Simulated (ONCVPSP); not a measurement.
**What one change does to a pseudopotential (protactinium, ONCV)**

```
Element                 : protactinium (Pa)
Generator               : ONCVPSP 4.0.1
Type                    : optimised norm-conserving Vanderbilt (ONCV)
Functional              : LDA (Perdew-Wang 92)
Relativity              : scalar-relativistic
Frozen core             : [Xe] 4f14 5d10
Valence charge          : 13
Reference configuration : 5f2 6s2 6p6 6d2 7s1
Partial waves           : 6s+7s: rc 2.10 bohr, ncon 4, nbas 9, qcut 4.9 1/bohr, 2 projectors; 6p: rc 2.05 bohr, ncon 3, nbas 7, qcut 3.2 1/bohr, 2 projectors, debl 0.8 Ha; 6d: rc 4.00 bohr, ncon 4, nbas 9, qcut 4.5 1/bohr, 2 projectors, debl 3.5 Ha; 5f: rc 1.70 bohr, ncon 5, nbas 10, qcut 10.3 1/bohr, local
Local potential         : the f channel
Core correction         : Teter function, fcfact 2.5, rcfact 1.65
```

All-electron outer shells of the reference configuration (LDA (PZ), scalar-relativistic, ld1.x):

```
shell  level (eV)  outermost node (bohr)  outermost maximum (bohr)
   5d      -92.35                   0.43                      0.82
   6s      -45.08                   0.80                      1.39
   6p      -21.77                   0.91                      1.65
   7s       -4.03                   1.80                      3.58
   6d       -2.07                   1.10                      2.53
   5f       -1.74                   0.45                      1.11
```

Change: p: qcut 4.8.

Cutoffs: the cutoffs (Ha) at which the residual kinetic energy of the hardest occupied pseudo-wave falls to 1 and 0.1 mHa per electron; they do not see the model core or the augmentation charge, which bear on the density cutoff. Errors are all-electron minus pseudo energies relative to the spin-unpolarised reference configuration.

Question: What does the change do?

Answer: The potential gets neither clearly harder nor softer (41 Ha and 51 Ha → 41 Ha and 46 Ha); both files keep a bound ghost (p, s); of the 4 tests that both files solve, the error grows in 0 and shrinks in 1 by more than 15 % and 0.3 meV (median size 5.6 → 5.0 meV); the range in which the p phases agree widens (upper end -0.5 → at the end of the scan).

| quantity | base | changed |
| --- | --- | --- |
| cutoff, loose | 41 Ha | 41 Ha |
| cutoff, tight | 51 Ha | 46 Ha |
| loose cutoff by channel | s 10 Ha, p 24 Ha, d 4.6 Ha, f 41 Ha | s 10 Ha, p 9.7 Ha, d 4.6 Ha, f 41 Ha |
| bound ghosts | s, p | s, p |
| GHOST(+) flags under 300 eV | d at 93.6 eV | d at 93.6 eV |
| error for 5f2 6s2 6p6 6d1 7s2, meV [ΔE -1.89 eV] | -3.3 | -3.3 |
| error for 5f2 6s2 6p6 6d1 7s1, meV [ΔE 4.91 eV] | -4.7 | -4.6 |
| error for 5f2 6s2 6p6 6d1 7s0, meV [ΔE 17.02 eV] | -9.0 | -8.5 |
| error for 5f2 6s2 6p6 6d1 7s0 7p2, meV [ΔE 4.69 eV] | -6.6 | -5.4 |
| s: phases at 2.13 bohr within 0.05 rad from the reference energy up to (Ha; the scan ends near 5) | to the end of the scan | to the end of the scan |
| p: phases at 2.08 bohr within 0.05 rad from the reference energy up to (Ha; the scan ends near 5) | -0.5 | to the end of the scan |
| d: phases at 4.06 bohr within 0.05 rad from the reference energy up to (Ha; the scan ends near 5) | 0.4 | 0.4 |
| f: phases at 1.73 bohr within 0.05 rad from the reference energy up to (Ha; the scan ends near 5) | 2.3 | 2.3 |
| rms error of d²Exc/dni dnj with the model core, mHa | 1.73 | 1.66 |

 A true bound ghost makes a file unfit for plane-wave use even where its test errors are small: the radial tests pick states by their node count and pass the ghost by.

Two timed runs behind this needed 6.3 s of wall time each, on one thread (processor not recorded).
